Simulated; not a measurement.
Reaction (formal exchange of groups at the Sn–B bond): `[BH2][SnH2][BH]F` + `NC(=O)S` → `[BH2][SnH2][NH2]` + `O=C(S)BF`

Isolated molecules relaxed with PBE0-D4/def2-TZVP; ΔE leaves out vibrations. CCSD(T)/CBS adds triple-zeta CCSD(T) − MP2 to the extrapolated MP2 energy (def2 sets, frozen cores). DFT in def2-TZVPP. Elements past krypton have def2 core potentials. For Sn outer-core shells are correlated without core-valence functions, which leaves a few kJ/mol of doubt a bond. One conformer a species, not always the lowest.

Is it downhill or uphill in electronic energy at CCSD(T)/CBS, and by how much? (Best estimate.)

The program gave: Uphill: ΔE = +2.9 kcal/mol.

What do these levels give: LDA (SPW92), PBE-D4, r2SCAN0-D4, r2SCAN, CCSD(T)/def2-TZVPP, MP2/CBS(def2)? (Best estimate.)

Computed: LDA (SPW92) 10.8, PBE-D4 6.5, r2SCAN0-D4 7.2, r2SCAN 6.1, CCSD(T)/def2-TZVPP 3.1, MP2/CBS(def2) 3.1 kcal/mol.

What do rigid-rotor, harmonic-oscillator terms from PBE0-D4/def2-TZVP frequencies (298.15 K, 1 bar) make of the CCSD(T)/CBS value? (An estimate is asked.)

The program gave: ΔZPE = -0.9 kcal/mol, ΔH = +2.1 kcal/mol, ΔS = 3 J/(mol·K), ΔG = +1.8 kcal/mol. Modes under 50 cm⁻¹ make the entropy rough.

Largest T1 diagnostic among the species: 0.017.

At CCSD(T), def2-SVP lies +3.3 kcal/mol from the extrapolated value and def2-TZVPP +0.2 kcal/mol. From PBE to PBE0 (25 % exact exchange), in def2-TZVPP and without D4, ΔE moves by +0.9 kcal/mol.

Wall times of runs on species here (7 to 9 atoms): PBE-D4/def2-TZVPP single point (4 runs), 1.8 to 2.9 s each; CCSD(T)/def2-SVP single point (4 runs), 1.6 to 6 s each; PBE0-D4/def2-TZVP relaxation (4 runs), 20 s to 1.7 min each; PBE0-D4/def2-TZVP vibrational analysis (4 runs), 62 s to 2.1 min each. They ran on 2 threads of Arm Neoverse V1 or Arm Neoverse V2. The hosts were shared, and the program was a development build.
